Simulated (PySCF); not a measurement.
NICS in isomers of C8H7NO.

Probes without a nucleus sit at each ring's centroid and 1 Å off its mean plane on both sides; NICS is minus the shielding there, NICSzz its component along the normal. Level: GIAO PBE0/pcSseg-1 (PySCF, non-relativistic, gas phase) on the GFN2-xTB geometries, one conformer each. Atom numbers follow the mapped SMILES.

Task: Order these rings by mean NICS(1)zz, lowest (most negative) first (ppm).
A. ring C2–C3–C4–C5–C9–C10 in `[CH3:1][c:2]1[cH:3][cH:4][c:5]2[o:6][n:7][cH:8][c:9]2[cH:10]1`
B. ring C1–C2–O3–C4–C10 in `[cH:1]1[cH:2][o:3][c:4](-[n:5]2[cH:6][cH:7][cH:8][cH:9]2)[cH:10]1`
C. ring N5–C6–C7–C8–C9 in `[OH:1][c:2]1[cH:3][cH:4][n:5]2[cH:6][cH:7][cH:8][c:9]2[cH:10]1`
D. ring C3–C4–C5–N6–C8–C10 in `[CH:1]#[C:2][c:3]1[cH:4][cH:5][n+:6]([O-:7])[c:8]([CH3:9])[cH:10]1`

Result: C (-37.4), A (-28.9), B (-22.1), D (-20.4).

```json
{"SMILES": "Oc1ccn2cccc2c1", "ring": "5-membered ring with N; formal bonds all aromatic", "NICS(0)": "-16.3", "NICS(1)": "-13.9", "NICS(1)zz": "-37.4", "HOMA": "0.90", "rms pucker (Å)": "0.00", "ring atoms with four or more neighbours": "0"}
{"SMILES": "Cc1ccc2oncc2c1", "ring": "6-membered carbocycle; formal bonds all aromatic", "NICS(0)": "-10.1", "NICS(1)": "-11.8", "NICS(1)zz": "-28.9", "HOMA": "0.96", "rms pucker (Å)": "0.00", "ring atoms with four or more neighbours": "0"}
{"SMILES": "c1coc(-n2cccc2)c1", "ring": "5-membered ring with O; formal bonds all aromatic", "NICS(0)": "-11.3", "NICS(1)": "-8.9", "NICS(1)zz": "-22.1", "HOMA": "0.44", "rms pucker (Å)": "0.00", "ring atoms with four or more neighbours": "0"}
{"SMILES": "C#Cc1cc[n+]([O-])c(C)c1", "ring": "6-membered ring with N; formal bonds all aromatic", "NICS(0)": "-6.7", "NICS(1)": "-8.7", "NICS(1)zz": "-20.4", "HOMA": "0.95", "rms pucker (Å)": "0.00", "ring atoms with four or more neighbours": "0"}
```

NICS(0) gives another order. The isotropic NICS(1) gives the same order. Over the 4 rings with a HOMA value its correlation coefficient with NICS(1)zz is -0.37. HOMA uses Krygowski's 1993 parameters. NICS(1) and NICS(1)zz are means over the two faces.

Cost: 4 timed runs behind this (PBE0/pcSseg-1 NMR shielding; inputs of 17 atoms) took 60 to 81 s of wall time each, on one thread of AMD EPYC 7R43 or Arm Neoverse N1 (where recorded). Some hosts were shared with other jobs.
